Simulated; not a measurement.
A structure relaxed at PBE0-D4/def2-TZVP, charge 0, multiplicity 1:

```xyz
14

C     1.797   -0.691    1.300
B     0.529   -0.619    0.388
C     0.000    0.648   -0.270
Si   -1.904    0.642    0.031
Si   -0.886    0.296   -1.917
H     2.537   -1.351    0.828
H     1.562   -1.172    2.255
H     2.276    0.270    1.497
H    -0.084   -1.643    0.193
H     0.548    1.578   -0.126
H    -2.461    1.992    0.281
H    -2.427   -0.372    0.973
H    -0.613   -1.007   -2.561
H    -0.872    1.429   -2.871
```

Give its formula and SMILES.

C2H9BSi2, `CBC1[SiH2][SiH2]1`.

Point group (tolerance 0.08 Å, 0.16 Å for H)?

C1.

Summarise the bond lengths by kind.

2 × B–C 1.523 to 1.564 Å; 4 × C–H 1.088 to 1.098 Å; 1 × B–H 1.210 Å; 2 × C–Si 1.904 to 1.927 Å; 1 × Si–Si 2.225 Å; 4 × H–Si 1.479 to 1.482 Å.

Results of the Gaussian-basis code of the program.

Wall-clock times of runs on this molecule (14 atoms): PBE0-D4/def2-TZVP relaxation, 64 s; PBE0-D4/def2-TZVP vibrational analysis, 3.6 min. They ran on 4 threads of Arm Neoverse V2. The hosts were shared, and the program was a development build.
